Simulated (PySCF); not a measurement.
Species: C5H6Cl2.
Bonds: C1–C2 (double), C2–C3, C3–C4 (double), C3–C5, C5–Cl6, C5–Cl7. Hydrogens: H8, H9 on C1; H10 on C2; H11, H12 on C4; H13 on C5.

The same species was optimised twice, with GFN2-xTB and with PBE0-D3(BJ)/def2-SVP (PySCF), and the same property calculations (PySCF, gas phase) were run on both structures.

```
      coordinate  GFN2-xTB  PBE0-D3(BJ)/def2-SVP  change
       C1=C2 (Å)     1.328                 1.338  +0.010
       C3=C4 (Å)     1.335                 1.344  +0.009
       C2–C3 (Å)     1.457                 1.465  +0.008
       C3–C5 (Å)     1.497                 1.502  +0.005
      C5–Cl7 (Å)     1.785                 1.787  +0.002
      C5–Cl6 (Å)     1.785                 1.787  +0.002
    C2–C3–C5 (°)     120.4                 121.8    +1.4
    C4–C3–C5 (°)     118.7                 117.4    -1.3
   C3–C5–Cl6 (°)     111.2                 112.1    +0.9
   C3–C5–Cl7 (°)     111.3                 112.1    +0.8
  Cl6–C5–Cl7 (°)     109.9                 110.7    +0.8
    C1–C2–C3 (°)     127.0                 127.2    +0.2
    C2–C3–C4 (°)     120.9                 120.7    -0.2
 C1–C2–C3–C4 (°)       180                   180       0
C2–C3–C5–Cl6 (°)        61                    63      +2
```

Rotational constants: A = 1874, B = 1509, C = 1389 MHz (GFN2-xTB) against A = 1848, B = 1469, C = 1355 MHz (PBE0-D3(BJ)/def2-SVP). Point groups within 0.08 Å: Cs and Cs.

On the GFN2-xTB structure: lowest singlet, TDDFT (eV) 5.72 [wB97X-D/def2-SVPD]; lowest triplet, Tamm–Dancoff (eV) 3.33 [wB97X-D/def2-SVPD]; isotropic polarisability (au) 89.4 [wB97X-D/def2-SVPD]; HOMO (eV) -9.01 [wB97X-D/def2-SVPD]; LUMO (eV) 0.34 [wB97X-D/def2-SVPD]; dipole (D) 2.02 [wB97X-D/def2-SVPD]; HOMO (eV) -7.23 [PBE0/pcSseg-1]; LUMO (eV) -1.35 [PBE0/pcSseg-1]; dipole (D) 2.05 [PBE0/pcSseg-1]; GIAO shielding of C1 (ppm) 54.9 [PBE0/pcSseg-1]; GIAO shielding of C2 (ppm) 49.8 [PBE0/pcSseg-1]; GIAO shielding of C3 (ppm) 33.2 [PBE0/pcSseg-1]; GIAO shielding of C4 (ppm) 63.0 [PBE0/pcSseg-1]; GIAO shielding of C5 (ppm) 100.2 [PBE0/pcSseg-1]; GIAO shielding of Cl6/Cl7 (mean) (ppm) 654.6 [PBE0/pcSseg-1].

Question: What do these properties become on the PBE0-D3(BJ)/def2-SVP structure?

Answer: 
```
                                    property              level  on GFN2-xTB  on PBE0-D3(BJ)/def2-SVP  change
                  lowest singlet, TDDFT (eV)  wB97X-D/def2-SVPD         5.72                     5.68   -0.04
           lowest triplet, Tamm–Dancoff (eV)  wB97X-D/def2-SVPD         3.33                     3.26   -0.07
               isotropic polarisability (au)  wB97X-D/def2-SVPD         89.4                     90.8    +1.4
                                   HOMO (eV)  wB97X-D/def2-SVPD        -9.01                    -9.01    0.00
                                   LUMO (eV)  wB97X-D/def2-SVPD         0.34                     0.28   -0.06
                                  dipole (D)  wB97X-D/def2-SVPD         2.02                     2.05   +0.03
energy, GFN2-xTB geometry as zero (kcal/mol)  wB97X-D/def2-SVPD          0.0                     -1.1    -1.1
                                   HOMO (eV)      PBE0/pcSseg-1        -7.23                    -7.22   +0.01
                                   LUMO (eV)      PBE0/pcSseg-1        -1.35                    -1.40   -0.05
                                  dipole (D)      PBE0/pcSseg-1         2.05                     2.08   +0.03
energy, GFN2-xTB geometry as zero (kcal/mol)      PBE0/pcSseg-1          0.0                     -0.8    -0.8
                  GIAO shielding of C1 (ppm)      PBE0/pcSseg-1         54.9                     52.7    -2.2
                  GIAO shielding of C2 (ppm)      PBE0/pcSseg-1         49.8                     46.8    -3.0
                  GIAO shielding of C3 (ppm)      PBE0/pcSseg-1         33.2                     31.2    -2.0
                  GIAO shielding of C4 (ppm)      PBE0/pcSseg-1         63.0                     58.6    -4.4
                  GIAO shielding of C5 (ppm)      PBE0/pcSseg-1        100.2                     99.1    -1.1
      GIAO shielding of Cl6/Cl7 (mean) (ppm)      PBE0/pcSseg-1        654.6                    656.4    +1.8
```

The heavy atoms differ by 0.037 Å rms after alignment. Among bonds between heavy atoms C1=C2 and C3=C4 change most and about equally (+0.009 to +0.010 Å). Changes are differences of the printed values. Neither structure is proved a minimum here.

Conformer computed: `[CH2:1]=[CH:2][C:3](=[CH2:4])[CH:5]([Cl:6])[Cl:7]`: C1–C2–C3–C4 180°, C2–C3–C5–Cl6 63°.

The pairwise dispersion term of wB97X-D wasn't added to the energies; at a given geometry it leaves orbitals and properties as they are.

Wall time of the runs with 13 atoms in the input: PBE0/pcSseg-1 NMR shielding (2 runs), 28 s each; PBE0-D3(BJ)/def2-SVP geometry optimisation, 60 s; TDDFT wB97X-D/def2-SVPD (2 runs), 34 s to 1.7 min each. They ran on one thread (processor not recorded). Each time covers all that its run computed.
